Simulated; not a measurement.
Input (PBE/def2-TZVPD):

Input:
```yaml
crystal:
  periodic: [false, false, false]
  atoms:
    - {symbol: In, position_ang: [0.00000000, 0.00000000, 0.00000000]}
    - {symbol: H, position_ang: [-0.00000000, -0.00000000, -1.67028748]}
    - {symbol: H, position_ang: [0.00000000, 0.00000000, 1.67028748]}
basis:
  gaussian:
    orbitals: def2-TZVPD
hamiltonian:
  xc: {name: PBE}
total_charge: 1
output: {forces: true}
```

Output:

```
Functional definition: PBE
integrals: 0.01 GiB planned
533 factors; their error is unknown
mean field: 0.14 GiB planned
mean field evaluation 1: about -5196.9411 eV, gradient 1.7e1 eV
mean field evaluation 2: about -5197.6258 eV, gradient 1.1e1 eV
mean field evaluation 4: about -5198.0970 eV, gradient 2.4e-1 eV
mean field evaluation 8: about -5198.0875 eV, gradient 6.0e-4 eV
mean field -5198.08745668 eV, -191.0261906428 hartree, gradient 3.2e-5 eV, S^2 0.000000; 0 other end points of the search recorded, 0 dependent functions left out
the calculation of the forces begins
reference -5198.08748523 eV, -191.0261916919 hartree; 11, 11 occupied and 63, 63 virtual orbitals, 533 factors
Total energy: -5198.08748523 eV, -191.0261916919 hartree
Atom 0 at     0.000000     0.000000     0.000000 Å, force     0.000000    -0.000000     0.000000 eV/Å
Atom 1 at    -0.000000    -0.000000    -1.670287 Å, force    -0.000000     0.000000    -0.099259 eV/Å
Atom 2 at     0.000000     0.000000     1.670287 Å, force     0.000000     0.000000     0.099259 eV/Å
Dipole moment:    -0.000000     0.000000    -0.000000 e Å
```
